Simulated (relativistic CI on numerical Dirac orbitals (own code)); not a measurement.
# Level scheme of Cf⁹⁶⁺

Computed by Dirac-Coulomb-Breit CI, separate exchange-only KLI orbitals for each configuration, model QED (radiative potential, 1s self-energy scaled to tabulated hydrogen-like ionisation energies), unscaled Slater integrals (own radial code, finite nucleus).

CI space: 1s2, 1s.2s, 1s.2p, 1s.3s, 1s.3p, 1s.3d, 1s.4s, 1s.4p, 1s.4d, 1s.4f, 1s.5s, 1s.5p, 1s.5d, 1s.5f, 1s.5g, 1s.6s, 1s.6p, 1s.6d, 2s2. Levels of other configurations are missing.

```
No.  Configuration  Term  J  E (10³ cm⁻¹)    %  Next component (%)  Lifetime (s)
  1            1s2    1S  0             0  100                                  
  2          1s.2s    3S  1        898104  100                          4.03e-15
  3          1s.2p   3P°  1        899275   67              33 1P°      2.54e-17
  4          1s.2p   3P°  0        900473  100                                  
  5          1s.2s    1S  0        900582  100                                  
  6          1s.2p   3P°  2        947552  100                          1.86e-15
  7          1s.2p   1P°  1        948104   67              33 3P°      1.57e-17
  8          1s.3s    3S  1       1079919  100                          6.51e-16
  9          1s.3p   3P°  1       1080201   67              33 1P°      8.68e-17
 10          1s.3p   3P°  0       1080503  100                          3.28e-16
 11          1s.3s    1S  0       1080572  100                          7.15e-16
 12          1s.3p   3P°  2       1094608  100                          6.58e-16
 13          1s.3d    3D  2       1094665   60               40 1D      1.39e-16
 14          1s.3d    3D  1       1094746  100                          1.46e-16
 15          1s.3p   1P°  1       1094784   67              33 3P°      4.99e-17
 16          1s.3d    3D  3       1098179  100                          1.76e-16
 17          1s.3d    1D  2       1098228   60               40 3D      1.66e-16
 18          1s.4s    3S  1       1141188  100                          1.04e-15
 19          1s.4p   3P°  1       1141296   67              33 1P°      2.06e-16
 20          1s.4p   3P°  0       1141414  100                          5.80e-16
 21          1s.4s    1S  0       1141447  100                          1.10e-15
 22          1s.4p   3P°  2       1147283  100                          1.06e-15
 23          1s.4d    3D  2       1147309   60               40 1D      3.12e-16
 24          1s.4d    3D  1       1147343  100                          3.30e-16
 25          1s.4p   1P°  1       1147358   67              33 3P°      1.15e-16
 26          1s.4f   3F°  3       1148807   57              43 1F°      7.42e-16
 27          1s.4d    3D  3       1148807  100                          4.05e-16
 28          1s.4f   3F°  2       1148821  100                          7.43e-16
 29          1s.4d    1D  2       1148829   60               40 3D      3.74e-16
 30          1s.4f   3F°  4       1149512  100                          7.91e-16
 31          1s.4f   1F°  3       1149522   57              43 3F°      7.91e-16
 32          1s.5s    3S  1       1168620  100                          1.72e-15
 33          1s.5p   3P°  1       1168673   67              33 1P°      4.03e-16
 34          1s.5p   3P°  0       1168731  100                          1.01e-15
 35          1s.5s    1S  0       1168749  100                          1.80e-15
 36          1s.5p   3P°  2       1171693  100                          1.75e-15
 37          1s.5d    3D  2       1171707   60               40 1D      5.91e-16
 38          1s.5d    3D  1       1171724  100                          6.28e-16
 39          1s.5p   1P°  1       1171732   67              33 3P°      2.23e-16
 40          1s.5f   3F°  3       1172474   57              43 1F°      1.41e-15
 41          1s.5d    3D  3       1172474  100                          7.75e-16
 42          1s.5f   3F°  2       1172482  100                          1.41e-15
 43          1s.5d    1D  2       1172486   60               40 3D      7.10e-16
 44          1s.5g    3G  4       1172837   55               45 1G      2.52e-15
 45          1s.5f   3F°  4       1172837  100                          1.51e-15
```

Energies count from the lowest computed level; ° marks odd parity; lifetimes are radiative, by E1, M1, E2, M2 decay to levels of this space only; some are left blank where a channel outside the calculation adds to the decay or the decay crosses a small, uncertain gap.

The mean weight of the leading LS term, summed over parents, in these 45 levels is 85 %, and that of the leading jj configuration (from the same eigenvectors) 100 %, so jj coupling describes them better and the LS labels are nominal.

At this charge energies of transitions that change n are usually good to better than 1 %, and those within a shell (Δn = 0) to a few per cent.

LS names give the leading component of a level, which can be under half, so a name can repeat, a term be missing and a line seem to break the LS rules.

Timing: a run of the calculation behind this took 3.9 s on one thread (processor not recorded).
